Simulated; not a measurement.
An input meant for GeH2MeBr (CH5BrGe) (charge 0, singlet).

```yaml
crystal:
  periodic: [false, false, false]
  atoms:
    - {symbol: Ge, position_ang: [0.589296, -0.665440, 0.203961]}
    - {symbol: H, position_ang: [0.584770, -0.589258, 1.992896]}
    - {symbol: H, position_ang: [2.130850, -0.767213, 0.022437]}
    - {symbol: C, position_ang: [-0.461011, 0.671501, -0.297841]}
    - {symbol: H, position_ang: [0.043666, 1.783472, 0.232829]}
    - {symbol: H, position_ang: [-1.385141, 0.882155, -0.003537]}
    - {symbol: H, position_ang: [-0.458755, 0.947816, -1.452725]}
    - {symbol: Br, position_ang: [-0.644456, -2.727322, -0.305910]}
basis:
  gaussian: {orbitals: def2-SVP, fitting: {mean_field: def2-universal-jkfit}}
hamiltonian: {xc: {name: BLYP}, dispersion: d3bj}
scf: {omitted_lower_state_checks: [starts]}
relax: {f_tol: 0.001, max_steps: 2}
output: {forces: true}
```

```sh
$ dft run in.yaml --threads 4 --pin off --events-out ev --progress --plain --max-ram 3916MiB
```

Shortened log:

```
Functional definition: BLYP
697 factors; integrals over basis functions are off by at most 4.5e-1 eV
mean field evaluation 1: about -127659.1563 eV, gradient 6.0e1 eV
mean field evaluation 2: about -127645.7035 eV, gradient 8.5e1 eV
mean field evaluation 4: about -127666.9489 eV, gradient 7.4e0 eV
mean field evaluation 8: about -127667.0643 eV, gradient 1.6e-1 eV
mean field -127667.06440069 eV, -4691.6780808810 hartree, gradient 7.1e-5 eV, S^2 0.000000; 0 other end points of the search recorded, 0 dependent functions left out
reference -127667.06473785 eV, -4691.6780932715 hartree; 39, 39 occupied and 64, 64 virtual orbitals, 697 factors
relax step   1: F+E_penalty+E_count = -127667.42090168 eV  Δ(F+E_penalty+E_count) = +0.000e0 eV  max|allowed force component| = 6.967e0 eV/Å  Δτ_max = 0.0000 Å  (23 SCF iters, accepted)
697 factors; integrals over basis functions are off by at most 3.8e-1 eV
mean field evaluation 16: about -127668.3130 eV, gradient 1.6e1 eV
mean field -127668.72028663 eV, -4691.7389335671 hartree, gradient 1.5e-5 eV, S^2 0.000000; 0 other end points of the search recorded, 0 dependent functions left out
reference -127668.72062012 eV, -4691.7389458226 hartree; 39, 39 occupied and 64, 64 virtual orbitals, 697 factors
relax step   2: F+E_penalty+E_count = -127669.07286263 eV  Δ(F+E_penalty+E_count) = -1.652e0 eV  max|allowed force component| = 3.794e0 eV/Å  Δτ_max = 0.1948 Å  (28 SCF iters, accepted)
Error: geometry relaxation did not converge after 2 steps: max|allowed force component| = 3.79e0 eV/Å (threshold 1.0e-3). Raise `relax.max_steps` over both its present limit and 2, loosen `relax.f_tol`, or start from a geometry closer to equilibrium. Where this run's directory can be resumed (`checkpoint.write`), a resume goes on for up to `relax.max_steps` more
```

Question: Something in this input is off. What?

Answer: The relaxation is allowed too few steps for its threshold. The SCF steps converged, but the relaxation ran out of steps.

Cost: the calculation behind this (8 atoms in its input) lasted 1.2 s of wall time on 4 threads of Arm Neoverse V2. The host was shared, so the time is rough. The program was a development build.
